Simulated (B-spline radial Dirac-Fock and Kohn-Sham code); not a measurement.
**Electron momentum distribution of Np⁷⁰⁺: Compton profiles**

System: the Np⁷⁰⁺ ion, [Ar] 3d5.

The run's input, task.json:

```json
{"items": [{
  "Z": 93,
  "q": 70,
  "cfg": [[1, 0, 2], [2, 0, 2], [2, 1, 6], [3, 0, 2], [3, 1, 6], [3, 2, 5]],
  "A": 237,
  "rrms": 5.7436,
  "do": ["scatter"],
  "s": [0.0, 0.05, 0.06, 0.07, 0.09, 0.11, 0.13, 0.16, 0.2, 0.25, 0.3, 0.38, 0.46, 0.57, 0.7, 0.86, 1.06, 1.3, 1.6, 1.96, 2.41, 2.97, 3.65],
  "pz": [0, 0.1, 0.2, 0.3, 0.4, 0.5, 0.6, 0.8, 1.0, 1.2, 1.4, 1.6, 1.8, 2.0, 2.5, 3.0, 4.0, 5.0, 7.0, 10.0, 15.0, 20.0, 30.0, 40.0, 60.0, 100.0],
  "hv_scatter": [2000, 5000, 17479.3, 20000, 30000, 200000, 500000, 1000000]
}]}
```

Launch: `python xray_run.py task.json out`

Calculated with a radial finite-basis atomic code, using the impulse approximation on Dirac-Fock orbitals of the configuration average with a finite nucleus. pz is in atomic units of momentum; subshell profiles are per electron, for a selection of subshells; open shells are spread over both j values by their weights.

```
 pz   J total   J 2p1/2   J 3d3/2   J 3d5/2
  0    0.5759    0.0125    0.0224    0.0231
  1    0.5741    0.0125    0.0224    0.0231
1.2    0.5734    0.0125    0.0224    0.0231
1.4    0.5725    0.0125    0.0224    0.0231
1.6    0.5715    0.0125    0.0224    0.0231
1.8    0.5703    0.0125    0.0224    0.0231
  2    0.5690    0.0125    0.0224    0.0231
2.5    0.5651    0.0125    0.0224    0.0231
  3    0.5604    0.0125    0.0224    0.0231
  4    0.5483    0.0125    0.0224    0.0231
  5    0.5329    0.0125    0.0224    0.0231
  7    0.4930    0.0125    0.0222    0.0229
 10    0.4172    0.0123    0.0214    0.0220
 15    0.2877    0.0118    0.0177    0.0178
 20    0.1935    0.0108    0.0120    0.0118
 30   0.09680   0.00792   0.00385   0.00350
 40   0.05280   0.00505   0.00105  0.000890
 60   0.01907   0.00175  9.44e-05  6.90e-05
100  0.004694  0.000245  2.48e-06  1.36e-06
```

J(0) = 0.5759. The 3p3/2 subshell gives the largest part, 24 %.

Mean momentum ⟨p⟩ by subshell (a.u.): 1s1/2 114, 2s1/2 40.7, 2p1/2 52.6, 2p3/2 42.2, 3s1/2 21.2, 3p1/2 25.0, 3p3/2 22.0, 3d3/2 26.3, 3d5/2 25.3.
